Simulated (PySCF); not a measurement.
Input for PySCF:
```python
from pyscf import gto, scf

mol = gto.M(
    atom='''
C    -1.021466    0.467068    0.140557
S     0.490583   -0.307596   -0.060362
H    -1.878390   -0.165556    0.030067
H    -1.101559    1.518340   -0.043332
H     1.259417    0.766349    0.135711
''',
    basis='sto-3g',
    charge=0,
    spin=1,
    verbose=4,
)

mf = scf.UHF(mol)
mf.kernel()
mo_i, mo_e, stable_i, stable_e = mf.stability(internal=True, external=True, return_status=True, nroots=6, tol=1e-6)
print('internally stable:', stable_i, ' externally stable:', stable_e)
if not stable_i:
    umf = mf.copy()
    umf.scf_summary = {}
    umf.kernel(umf.make_rdm1(mo_i, mf.mo_occ))
mf.analyze()
```

**Question.** Predict the HOMO energy from PySCF with HF/STO-3G.

**Answer.** -6.16 eV

**Question.** What is the computed <S^2> (HF/STO-3G)?

**Answer.** 0.763

**Question.** Give the dipole moment at the level HF/STO-3G.

**Answer.** 0.82 D

**Question.** What is the computed number of basis functions (HF/STO-3G)?

**Answer.** 17

**Question.** Estimate the total energy that HF/STO-3G returns for this input.

**Answer.** -432.2576 Eh

**Question.** Estimate the nuclear repulsion energy that HF/STO-3G returns for this input.

**Answer.** 51.0672 Eh

These values belong to the state on which the SCF converged, which isn't shown to be the lowest.
